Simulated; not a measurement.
Results of a calculation; reference values are marked as such.
Species: Si4+. Configuration: 1s1 2s2 2p6 3p1 (not the ground configuration).

Level of theory: scalar-relativistic Kohn-Sham, RPBE, spin-unpolarised, spherical densities, finite nucleus; Fermi nuclear charge, rms radius 3.1224 fm (a radial shooting solver on a logarithmic mesh with Libxc functionals).

Energy parts (eV):
| part | energy |
|---|---|
| total | -5918.180 |
| kinetic | 5929.500 |
| electron-nucleus | -13886.755 |
| Hartree | 2468.431 |
| exchange-correlation | -429.357 |

Orbitals (lengths in bohr, moments of r in powers of bohr):
\begin{tabular}{lrrrr}
orbital & occ. & eigenvalue (eV) & <r> & <r^4> \\ \hline
1s & 1 & -1986.578 & 0.1089 & 0.0006509 \\
2s & 2 & -222.7743 & 0.5316 & 0.2042 \\
2p & 6 & -182.0614 & 0.4825 & 0.1811 \\
3p & 1 & -47.9232 & 1.734 & 18.88 \\
\end{tabular}

The highest occupied level is 3p at -47.923 eV. The density falls to 0.001 e/bohr^3 at r = 2.94 bohr. Summed over all electrons, <r^2> = 5.895 bohr^2, which gives a Langevin (diamagnetic) susceptibility term of -4.67 x 10^-6 cm^3/mol. The electron density at the nucleus is 1070 e/bohr^3 (large components only).

Time and hardware: the run behind this took 0.05 s of wall time on one thread (processor not recorded).
